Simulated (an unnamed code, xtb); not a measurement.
Stretching the O6–H7 bond in AlH5O2 (SMILES O.[OH][AlH2]) (multiplicity 1 held, fragments rigid). Energies count from the point at 0.975 Å.
Geometry at that point (charge 0, multiplicity 1):
```xyz
8

Al     0.6369    -0.3381    -0.2165
H      1.1816    -1.6142     0.5474
H      1.6371     0.6731    -0.9246
O     -0.9788    -0.4324    -0.8683
H     -1.4064    -1.2539    -1.1093
O     -0.1270     0.9155     1.1627
H     -1.0434     0.9007     0.8291
H      0.1975     1.8242     1.1170
```

```json
[
 {"level": "GFN2-xTB", "energy at R = 3.121 Å (kJ/mol)": "467.2", "cost": "-"},
 {"level": "R-HF/cc-pV(D+d)Z", "energy at R = 3.121 Å (kJ/mol)": "885.1", "cost": "-"},
 {"level": "U-HF/cc-pV(D+d)Z", "energy at R = 3.121 Å (kJ/mol)": "404.3", "cost": "-"},
 {"level": "R-MP2/cc-pV(D+d)Z", "energy at R = 3.121 Å (kJ/mol)": "684.0", "cost": "-"},
 {"level": "U-MP2/cc-pV(D+d)Z", "energy at R = 3.121 Å (kJ/mol)": "544.3", "cost": "-"},
 {"level": "R-SCS-MP2/cc-pV(D+d)Z", "energy at R = 3.121 Å (kJ/mol)": "673.8", "cost": "-"},
 {"level": "U-SCS-MP2/cc-pV(D+d)Z", "energy at R = 3.121 Å (kJ/mol)": "538.0", "cost": "-"},
 {"level": "U-CCSD/cc-pV(D+d)Z", "energy at R = 3.121 Å (kJ/mol)": "525.1", "cost": "-"},
 {"level": "U-CCSD(T)/cc-pV(D+d)Z", "energy at R = 3.121 Å (kJ/mol)": "527.5", "cost": "-"},
 {"level": "CASSCF(4,3)/cc-pV(D+d)Z", "energy at R = 3.121 Å (kJ/mol)": "468.1", "cost": "-"},
 {"level": "SC-NEVPT2 on CASSCF(4,3)/cc-pV(D+d)Z", "energy at R = 3.121 Å (kJ/mol)": "539.5", "cost": "×1"},
 {"level": "FIC-NEVPT4(SD) on CASSCF(4,3)/cc-pV(D+d)Z", "energy at R = 3.121 Å (kJ/mol)": "529.4", "cost": "×1"},
 {"level": "FIC-MRCISD on CASSCF(4,3)/cc-pV(D+d)Z", "energy at R = 3.121 Å (kJ/mol)": "519.5", "cost": "-"},
 {"level": "FIC-MRCISD+Q on CASSCF(4,3)/cc-pV(D+d)Z", "energy at R = 3.121 Å (kJ/mol)": "526.7", "cost": "×2"}
]
```

The rows run from 404.3 (U-HF/cc-pV(D+d)Z) to 885.1 kJ/mol (R-HF/cc-pV(D+d)Z). In cc-pV(D+d)Z the value moves U-HF 404.3, U-MP2 544.3, U-CCSD 525.1, U-CCSD(T) 527.5, a shift of 123.2 from U-HF to U-CCSD(T).

Restricted levels (R-, RO-) in cc, def2 and unpolarised 6-31G sets keep to the state of the molecule at rest. U- levels take the lowest unrestricted solution at each point, which mixes spins at long bonds. Active spaces are followed from a long bond inwards. Levels need not reach the same state.

Cores are frozen in the correlated methods.

Doubts at one or more of the structures used: a restricted determinant that unrestricted orbitals would lower (R-HF/cc-pV(D+d)Z, R-MP2/cc-pV(D+d)Z, R-SCS-MP2/cc-pV(D+d)Z); a spin-contaminated determinant (U-HF/cc-pV(D+d)Z, U-MP2/cc-pV(D+d)Z, U-SCS-MP2/cc-pV(D+d)Z, U-CCSD/cc-pV(D+d)Z, U-CCSD(T)/cc-pV(D+d)Z); active orbitals that take no part (CASSCF(4,3)/cc-pV(D+d)Z, SC-NEVPT2 on CASSCF(4,3)/cc-pV(D+d)Z, FIC-NEVPT4(SD) on CASSCF(4,3)/cc-pV(D+d)Z, FIC-MRCISD on CASSCF(4,3)/cc-pV(D+d)Z, FIC-MRCISD+Q on CASSCF(4,3)/cc-pV(D+d)Z).

The values were computed with the unnamed code; xtb for the GFN methods. Each number belongs to the level named beside it. The GFN methods have no spin term and hold the electronic entropy of 300 K.

Costs are rough ratios of core time to FIC-NEVPT4(SD) on CASSCF(4,3)/cc-pV(D+d)Z (about 4 s over the structures, on one shared machine); a dash marks a level with no comparable run of its own.
